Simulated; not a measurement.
A set of 12 reactions (substitution), with CCSD(T)/CBS values in kJ/mol:

```
                                                                         reaction     ΔE
                            `CCC(C)F` + `OC1N[SiH2]1` → `CN1[SiH2]C1O` + `CC(C)F`   19.2
                                `O[SiH2]C(F)[TeH]` + HBr → `O[SiH2]C(F)Br` + H₂Te   25.4
                                          `N=CBN` + `CC(O)F` → `CC(F)OC=N` + `BN`   15.3
                                           `BCC(B)C` + H₂Se → `BC(C)[SeH]` + `BC`   11.5
                                    `CCCCCCl` + `O[SiH3]` → `[SiH3]OCCCl` + `CCC`   49.0
`C=C(Br)OC` + `O[Si@@H](Cl)[Si@@H](O)Cl` → `CO[Si@H](Cl)[Si@H](O)Cl` + `C=C(O)Br`   11.6
                                    `BCC(C)N` + `C[SiH2]N` → `BCN[SiH2]C` + `CCN`   50.2
                                `O=CBO[SiH3]` + `C#CCO` → `C#CCOC=O` + `BO[SiH3]`  -36.8
                                      `CB(C)BN` + `CC(=O)O` → `COC(C)=O` + `CBBN`   90.5
                                      `C#CCOCF` + `CC(O)F` → `C#COC(C)F` + `COCF`   85.8
                                   `COCCO` + `[OH][InH2]` → `C[O][InH2]` + `OCCO`   23.4
                                        `CCCCCCl` + `CCCCS` → `CCCCSCCCC` + `CCl`   12.6
```

Program: an electronic-structure code. Geometries: PBE0-D4/def2-TZVP. ΔE: electronic, gas phase. CCSD(T)/CBS adds triple-zeta CCSD(T) − MP2 to the extrapolated MP2 energy (def2 sets, frozen cores). This one scheme is used for every species. Functionals use def2-TZVPP. B3LYP here is the variant with VWN-RPA as its local correlation; programs differ in this. Elements past krypton have def2 core potentials. For Br, In, Se, Te outer-core shells are correlated without core-valence functions, which leaves a few kJ/mol of doubt a bond. Scalar relativity is left out up to krypton. One conformer a species, not always the lowest.

Question: Give the mean, mean absolute and largest difference (level minus CCSD(T)/CBS, kJ/mol) for: PBE-D4, r2SCAN-D4, ωB97X-V, B2PLYP, PBE, PBE0, B3LYP, HF/def2-TZVPP, MP2/def2-TZVPP, SCS-MP2/def2-TZVPP, HF/def2-QZVPP, SCS-MP2/def2-QZVPP, MP2/CBS(def2), CCSD/CBS(def2). (Best estimate.)

Answer: The calculation gave: 
```json
{"level": "PBE-D4", "mean": "-3.7", "mean absolute": "7.0", "largest": "17.2"}
{"level": "r2SCAN-D4", "mean": "-4.0", "mean absolute": "5.9", "largest": "-13.8"}
{"level": "ωB97X-V", "mean": "-5.3", "mean absolute": "5.4", "largest": "-11.0"}
{"level": "B2PLYP", "mean": "-5.3", "mean absolute": "5.8", "largest": "-10.0"}
{"level": "PBE", "mean": "-4.1", "mean absolute": "7.1", "largest": "14.0"}
{"level": "PBE0", "mean": "-3.3", "mean absolute": "6.0", "largest": "-10.7"}
{"level": "B3LYP", "mean": "-7.7", "mean absolute": "8.8", "largest": "-17.3"}
{"level": "HF/def2-TZVPP", "mean": "-12.3", "mean absolute": "14.5", "largest": "-56.9"}
{"level": "MP2/def2-TZVPP", "mean": "0.1", "mean absolute": "3.2", "largest": "-8.1"}
{"level": "SCS-MP2/def2-TZVPP", "mean": "-3.1", "mean absolute": "3.5", "largest": "-8.3"}
{"level": "HF/def2-QZVPP", "mean": "-12.3", "mean absolute": "14.5", "largest": "-56.0"}
{"level": "SCS-MP2/def2-QZVPP", "mean": "-2.0", "mean absolute": "2.3", "largest": "-8.2"}
{"level": "MP2/CBS(def2)", "mean": "2.0", "mean absolute": "3.7", "largest": "7.9"}
{"level": "CCSD/CBS(def2)", "mean": "-0.7", "mean absolute": "1.9", "largest": "-8.9"}
```

The largest T1 diagnostic in the set is 0.017, for `[OH][InH2]` (customary mark 0.02).

CCSD(T)/CBS is a level of theory with its own doubt, and the functionals carry their triple-zeta basis error, so these figures describe this set and don't rank the functionals.

Wall times of runs on species here (2 to 27 atoms): PBE-D4/def2-TZVPP single point (46 runs), 0.3 to 31 s each on 2 to 5 threads, plus one NVIDIA H100 GPU for 4 of the runs; r2SCAN-D4/def2-TZVPP single point (46 runs), 0.6 to 19 s each on 2 to 5 threads, plus one NVIDIA H100 GPU for 4 of the runs; wB97X-V/def2-TZVPP single point (46 runs), 0.75 to 19 s each on 2 to 5 threads, plus one NVIDIA H100 GPU for 4 of the runs; MP2/def2-QZVPP single point (37 runs), 3.5 to 53 s each on 2 to 5 threads, plus one NVIDIA H100 GPU for 6 of the runs; PBE0-D4/def2-TZVP relaxation (46 runs), 1.4 s to 2.6 min each on 2 to 5 threads, plus one NVIDIA H100 GPU for 6 of the runs; CCSD(T)/def2-TZVPP single point (46 runs), 0.75 s to 18 min each on 2 to 5 threads, plus one NVIDIA H100 GPU for 7 of the runs. They ran on various AMD EPYC, Arm Neoverse and Intel Xeon processors (where recorded). Some hosts and some GPUs were shared with other jobs. The program was a development build.
